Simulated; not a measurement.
Q: These are the eigenvalues of the occupied orbitals of an atom or ion with whole-number occupations (hartree). Calculated with a radial shooting solver on a logarithmic mesh with Libxc functionals: scalar-relativistic Kohn-Sham, PBEsol, spin-unpolarised, spherical densities, finite nucleus; Fermi nuclear charge, rms radius of each element as measured or else 0.836 A^(1/3) + 0.57 fm.

| orbital | eigenvalue |
|---|---|
| 1s | -3523.084 |
| 2s | -640.0656 |
| 2p | -544.9313 |
| 3s | -157.3513 |
| 3p | -130.3466 |
| 3d | -103.9837 |
| 4s | -38.23792 |
| 4p | -29.38855 |
| 4d | -19.51554 |
| 4f | -8.71174 |
| 5s | -8.39970 |
| 5p | -5.84048 |
| 5d | -2.98981 |
| 6s | -2.13044 |
| 6p | -1.54745 |

Which element is it, and in what charge state? The configuration may be excited.

A: Z = 85, astatine, charge +4: At4+ in [Hg] 6p1. The list shows which subshells hold electrons but not how many an open one holds; the 1s level, -3523.1 hartree, gives Z - s = 83.9 by -(Z - s)^2/2, which with screening and relativity narrows Z to a few neighbours, and the depths of the outer levels then fix element, charge and occupations together.

Cost: the run behind this took 0.14 s on one thread (processor not recorded).
